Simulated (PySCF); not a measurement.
## Identify the compound

Molecular formula: C₄H₄F₂O₃. Simulated spectra:

$^{1}$H NMR (600 MHz, computed): δ 6.11 (m, 1H), 2.29 (s, 3H).

$^{13}$C{$^{1}$H} NMR (computed): δ 169.5 (C), 163.8 (C), 114.0 (CH), 23.6 (CH3).

Fast rotation and ring inversion assumed for equivalent nuclei, gas phase, a single conformation, non-relativistic. GIAO PBE0/pcSseg-1 shieldings; geometry: GFN2-xTB; PySCF 2.14.0 with density-fitted response routines.

δ = σ(ref) − σ, references computed at the same level: $^{1}$H (σref 31.72) and $^{13}$C (σref 186.93) vs TMS.

Which candidate is it?
A. O=C1C[C@@H](OC(F)F)O1
B. O=C1OC[C@H](C(F)F)O1
C. CC(=O)OC(=O)C(F)F

Answers

C. 

Rings plus π bonds: 2 (no ring in the answer). 4 carbon signals for 4 carbons: no two carbons are equivalent. Carbon types of the structure: 2 × C, 1 × CH, 1 × CH3, which accounts for all hydrogens. δC 169.5, 163.8: anhydride carbonyl carbon; lone-pair donation from the attached heteroatom keeps it upfield of a ketone carbonyl. δC 114.0: sp3 CH bonded to 2 F, α to a carbonyl; 2 electronegative neighbours deshield it. δC 23.6: methyl carbon α to a carbonyl; α to the electron-withdrawing carbonyl group. δH 6.11: hydrogen on an sp3 CH bonded to 2 F, α to a carbonyl; its carbon carries F, hence the downfield position. δH 2.29: hydrogen on a methyl carbon α to a carbonyl; α to C=O.

The others: O=C1C[C@@H](OC(F)F)O1 would give 4 signals for carbon-bound and other non-exchanging H, not 2; O=C1OC[C@H](C(F)F)O1 would give 4 signals for carbon-bound and other non-exchanging H, not 2.

Splittings by $^{19}$F in the carbon and heteronuclear signals aren't shown, as no couplings were computed. Shifts are as computed. Against solution values, carbons near 30 ppm lie about +3 ppm off and those near 130 ppm about +5 ppm (rms about the fit 2.1 ppm; single classes can miss by 10 ppm). Of 1328 compounds with measured shifts, 309 miss one by over three times the rms of a fit or turn the order of signals round; such compounds aren't used in these exercises. Signals without a measured value on file couldn't be tested in this way; 1H shifts scatter by 0.2 ppm about their fit, and single ones miss by 0.5 ppm. Multiplicities follow the n + 1 count of equivalent neighbours, as no J values were calculated; m marks all less simple cases, F and P coupling included.

Time and hardware: 3 timed runs behind this (PBE0/pcSseg-1 NMR shielding; inputs of 13 atoms) needed 21 to 56 s of wall time each, on one thread of Intel Xeon Platinum 8488C (where recorded). Some hosts were shared with other jobs.
